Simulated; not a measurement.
Values are calculated unless marked as measured or tabulated.
Initial-state core-level shifts of the fermium ion Fm+ when its valence configuration changes from [Rn] 5f12 7s1. Level of theory: scalar-relativistic Kohn-Sham, LDA (Slater exchange, Perdew-Wang correlation), spin-unpolarised, spherical densities, finite nucleus; Fermi nuclear charge, rms radius 5.89 fm (estimated from 0.836 A^(1/3) + 0.57 fm) (a radial shooting solver on a logarithmic mesh with Libxc functionals). Shifts are changes of the shell-averaged eigenvalues in eV (positive: less bound); the change of the density at the nucleus, which sets a Mossbauer isomer shift, is in e/bohr^3, on a base of 1.362e+07.

| valence | 2p | 3p | 4s | 6p | density at nucleus |
|---|---|---|---|---|---|
| 5f11 7s2 | -6.968 | -7.264 | -7.222 | -4.354 | +602 |
| 5f12 6d0.5 7s0.5 | +0.456 | +0.447 | +0.448 | +0.474 | -169 |
| 5f12 6d1 | +0.861 | +0.844 | +0.845 | +0.898 | -328 |
| 5f11 6d0.5 7s1.5 | -6.294 | -6.603 | -6.562 | -3.706 | +391 |
| 5f11 7s1 7p1 | -8.727 | -9.015 | -8.977 | -6.074 | +237 |
| 5f12 7p1 | -1.777 | -1.764 | -1.769 | -1.790 | -335 |
| 5f10 6d0.5 7s1.5 7p1 | -15.599 | -16.264 | -16.149 | -9.753 | +703 |
| 5f11 6d1 7s1 | -5.669 | -5.989 | -5.949 | -3.098 | +191 |
| 5f11 6d1.5 7s0.5 | -5.091 | -5.421 | -5.382 | -2.532 | +1 |

Timing: 10 timed runs behind this needed 0.17 to 0.19 s of wall time each (median 0.18 s), on one thread (processor not recorded).
